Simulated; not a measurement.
Computed with an electronic-structure code.

Basis-set series for C2H3BClGaO, SMILES `OC1=[C]([GaH2])B1Cl`. Total charge 0; spin multiplicity 1. The structure was optimised at the PBE0-D4/def2-TZVP level. It is one conformer, not always the lowest.

```tsv
functional	basis	functions	energy (Eh)	HOMO (eV)	LUMO (eV)
PBE0-D4	def2-TZVPP	256	-2562.60321	-7.41	-1.83
PBE0-D4	def2-QZVPP	477	-2562.66992	-7.43	-1.87
ωB97M-V	def2-TZVPP	256	-2563.02119	-9.56	-0.17
ωB97M-V	def2-QZVPP	477	-2563.08501	-9.58	-0.34
```

Give the rows for def2-SVP. (Best estimate.)

The calculation gave: 
```json
{"functional": "PBE0-D4", "basis": "def2-SVP", "functions": "121", "energy (Eh)": "-2562.00070", "HOMO (eV)": "-7.32", "LUMO (eV)": "-1.77"}
{"functional": "ωB97M-V", "basis": "def2-SVP", "functions": "121", "energy (Eh)": "-2562.41598", "HOMO (eV)": "-9.44", "LUMO (eV)": "-0.06"}
```

Scalar relativity is left out up to krypton.

Wall-clock time of a run on this molecule: PBE0-D4/def2-TZVP vibrational analysis, 94 s. It ran on one NVIDIA H100 GPU, with 2 threads of AMD EPYC 7R13. Shared host and GPU; development build.
